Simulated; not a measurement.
All-electron atom: Bk78+ in [Ar] 3d1. Method: scalar-relativistic Kohn-Sham, SCAN, spin-polarised, spherical densities, finite nucleus; open shells are filled with parallel spins first (spin-orbit coupling, left out, can overturn this in heavy ions); meta-GGA in the generalised Kohn-Sham scheme; Fermi nuclear charge, rms radius 5.82 fm (estimated from 0.836 A^(1/3) + 0.57 fm); computed with a radial shooting solver on a logarithmic mesh with Libxc functionals.

Normalised radial functions P(r) = r R(r), r in bohr:

r           3s up  3p down
0.001217   0.7838   0.0381
0.001676   0.9271   0.0629
0.002309   1.0693   0.1036
0.003179   1.1883   0.1694
0.004378   1.2477   0.2739
0.006029   1.1935   0.4353
0.008303   0.9570   0.6730
0.01153    0.4593   1.0071
0.01587   -0.2858   1.3987
0.02186   -1.1594   1.7573
0.0301    -1.8156   1.8692
0.04146   -1.7213   1.4225
0.05709   -0.4890   0.1976
0.07862    1.5300  -1.5518
0.1083     3.0269  -2.8795
0.1491     2.8258  -2.8039
0.2053     1.4309  -1.5619
0.285      0.3390  -0.4300
0.3925     0.0325  -0.0507

3s up: eigenvalue -12465.2 eV, 2 radial nodes at r = 0.0142, 0.0620 bohr, <r> = 0.130 bohr, 90 % of the charge inside 0.190 bohr. 3p down: eigenvalue -11118.2 eV, 1 radial node at r = 0.0594 bohr, <r> = 0.133 bohr, 90 % of the charge inside 0.197 bohr.

Empty levels of this run are not shown, since the potential may be unsettled where no density lies.

Timing: the run behind this took 0.16 s of wall time on one thread (processor not recorded).
